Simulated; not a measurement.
Es LXXXI, configuration [Ar] 4s1 (not the ground configuration). Calculated with a radial shooting solver on a logarithmic mesh with Libxc functionals: Dirac Kohn-Sham, PBE, spin-unpolarised, spherical densities, point nucleus.

Normalised radial functions P(r) = r R(r) (large component), r in bohr:

r,3s1/2
0.0007179,0.6176
0.0009054,0.7073
0.001142,0.8046
0.00144,0.9073
0.001816,1.0116
0.00229,1.1112
0.002888,1.1965
0.003642,1.2538
0.004593,1.2649
0.005793,1.2063
0.007306,1.0517
0.009213,0.7753
0.01153,0.3770
0.01454,-0.1662
0.01833,-0.7974
0.02312,-1.4123
0.02916,-1.8402
0.03677,-1.8675
0.04637,-1.3132
0.05848,-0.1559
0.07375,1.3443
0.093,2.6511
0.1173,3.1932
0.1479,2.7657
0.1851,1.7793
0.2334,0.7957
0.2943,0.2340
0.3712,0.0412
0.4681,0.0039
0.5903,0.0002
0.7444,0.0000

3s1/2: eigenvalue -13210.4 eV, 2 radial nodes at r = 0.0136, 0.0600 bohr, <r> = 0.125 bohr, 90 % of the charge inside 0.184 bohr.

Cost: the run behind this took 0.11 s on one thread (processor not recorded).
